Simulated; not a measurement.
`C[O][Al]([OH])[OH]` + silanol → `C[O][Al]([OH])[O][SiH3]` + H₂O  (ligand exchange at the Al–O bond)

Program: an electronic-structure code. Geometries: PBE0-D4/def2-TZVP. ΔE: electronic, gas phase. CBS: MP2 limit from def2 TZ/QZ plus the TZ coupled-cluster correction, frozen cores. This one scheme is used for every species. DFT in def2-TZVPP. HSE06 is defined as in plane-wave codes. One conformer a species, not always the lowest.

(1) Is it downhill or uphill in electronic energy at CCSD(T)/CBS, and by how much? (An estimate is asked.)

(2) What do these levels give: HSE06-D4, BHLYP-D4, RPA@PBE/def2-TZVPP, CCSD/def2-SVP, CCSD(T)/def2-SVP, MP2/def2-TZVPP? (An estimate is asked.)

Largest T1 diagnostic among the species: 0.012.

Answers

(1) The calculation gave: Downhill: ΔE = -26.3 kJ/mol.

(2) Computed: HSE06-D4 -23.3, BHLYP-D4 -29.1, RPA@PBE/def2-TZVPP -24.9, CCSD/def2-SVP -29.6, CCSD(T)/def2-SVP -29.2, MP2/def2-TZVPP -24.4 kJ/mol.

From BLYP to BHLYP (50 % exact exchange), in def2-TZVPP and without D4, ΔE moves by −7.1 kJ/mol. Leaving LDA and LC-ωPBE aside and taking each functional with its dispersion term where it has one, the values, not all of them listed here, spread over 9.7 kJ/mol, from BHLYP-D4 to PBE-D4.

Wall times of runs on species here: PBE0-D4/def2-TZVP vibrational analysis (4 runs), 0.8 s to 1.9 min each. They ran on 2 to 4 threads of AMD EPYC 7R13 or Arm Neoverse V1 (where recorded), plus one NVIDIA H100 GPU for one of the runs. Some shared hosts and GPUs; development build.
